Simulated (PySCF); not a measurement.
The same groups moved round the core (silole chloro). All species are isolated molecules in the gas phase. Strings in code marks are SMILES.

The S1–T1 gap (TDA) from two functionals at the same geometries (B3LYP-D3(BJ)/def2-TZVP), both in PySCF: PBE-D3(BJ)/def2-TZVP and B3LYP-D3(BJ)/def2-TZVP. B3LYP has the VWN-RPA correlation part, as in Gaussian. Excitations are Tamm–Dancoff values on a coarser integration grid. The basis has no diffuse functions, so Rydberg states are missing or too high.

| species | B3LYP-D3(BJ)/def2-TZVP (eV) |
|---|---|
| `[SiH2]1C(Cl)=CC=C1` | 1.76 |
| `ClC1=C[SiH2]C=C1` | 1.79 |
| `Cl[SiH]1C=CC=C1` | 1.72 |

What does PBE-D3(BJ)/def2-TZVP give for each?


- `[SiH2]1C(Cl)=CC=C1`: 1.61
- `ClC1=C[SiH2]C=C1`: 1.57
- `Cl[SiH]1C=CC=C1`: 1.53
Over these rows, drawn at random from the members with no instability flagged (it was tested for open shells, ions and some series alone), PBE minus B3LYP-D3(BJ): mean -0.18 eV, from -0.22 eV to -0.15 eV.
